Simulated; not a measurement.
Ligand exchange: C2H6AlBr + BH2Br → C2H7Al + BHBr2

Species: C2H6AlBr `C[CH2][AlH][Br]`, singlet; BH2Br `BBr`, singlet; C2H7Al `C[CH2][AlH2]`, singlet; BHBr2 `BrBBr`, singlet. The partners trade Br for H: Al–Br and B–H bonds give way to Al–H and B–Br.

Shapes, held fixed at every level: PBE0-D4/def2-TZVP. Flexible molecules stand in one conformer, not always the lowest. Programs: an electronic-structure code. The zero-point and thermal change to 298 K, harmonic and unscaled (PBE0-D4/def2-TZVP), is -6.2 kJ/mol.

Q: Estimate ΔH(298 K) of this reaction.

A: The highest level, CCSD(T)/def2-TZVPP, gives ΔH(298 K) = +90.9 kJ/mol; the levels span +76.6 to +93.9. The column of differences is taken from that level and isn't an error. No measured value is set beside it here. Relativity is left out for Br. Outer-core shells of Br are correlated in most correlated rows, in sets that cover them unevenly.

```tsv
level	kind	ΔH(298 K) (kJ/mol)	less CCSD(T)/def2-TZVPP
SPW92/def2-TZVPP	LDA	+76.6	-14.3
r2SCAN-D4/def2-TZVPP	meta-GGA	+90.9	0.0
B3LYP-D4/def2-TZVPP	global hybrid	+90.7	-0.2
wB97X-V/def2-TZVPP	range-separated hybrid	+92.3	+1.4
B2PLYP/def2-TZVPP	double hybrid	+92.2	+1.3
CCSD/def2-SVP	coupled cluster or CI	+88.1	-2.8
CCSD/def2-TZVPP	coupled cluster or CI	+93.9	+3.0
CCSD(T)/def2-TZVPP	coupled cluster or CI	+90.9	0.0
```

Time and hardware: 25 timed runs behind this (inputs of 4 to 10 atoms) took 0.7 to 74 s of wall time each (median 2.7 s), on 2 to 4 threads of Arm Neoverse V1 (where recorded). Some hosts were shared with other jobs. The program was a development build.
